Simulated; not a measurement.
All-electron atom: No I in [Rn] 5f14 7s2.

Calculated with a radial shooting solver on a logarithmic mesh with Libxc functionals: scalar-relativistic Kohn-Sham, BLYP, spin-polarised, spherical densities, point nucleus.

Energy parts (eV):
| part | energy |
|---|---|
| total | -995772.16 |
| kinetic | 1239486.60 |
| electron-nucleus | -2584618.40 |
| Hartree | 364969.27 |
| exchange-correlation | -15609.64 |

Orbitals (lengths in bohr, moments of r in powers of bohr):
| orbital | occ. | eigenvalue (eV) | <r> |
|---|---|---|---|
| 1s | 2 | -150486.8 | 0.01157 |
| 2s | 2 | -29317.31 | 0.04856 |
| 2p | 6 | -23255.72 | 0.04691 |
| 3s | 2 | -7632.126 | 0.1258 |
| 3p | 6 | -5990.660 | 0.1329 |
| 3d | 10 | -4807.113 | 0.1216 |
| 4s | 2 | -2052.714 | 0.2698 |
| 4p | 6 | -1520.058 | 0.2960 |
| 4d | 10 | -1069.031 | 0.3057 |
| 4f | 14 | -618.7444 | 0.2945 |
| 5s | 2 | -473.7728 | 0.5445 |
| 5p | 6 | -302.1121 | 0.6211 |
| 5d | 10 | -146.2389 | 0.7160 |
| 5f | 14 | -5.5281 | 1.061 |
| 6s | 2 | -63.8032 | 1.203 |
| 6p | 6 | -25.4046 | 1.568 |
| 7s | 2 | -4.0648 | 3.749 |

The highest occupied level is 7s at -4.065 eV. Summed over all electrons, <r^2> = 84.72 bohr^2, which gives a Langevin (diamagnetic) susceptibility term of -67.1 x 10^-6 cm^3/mol.

Run time: the run behind this took 0.42 s (wall time) on one thread (processor not recorded).
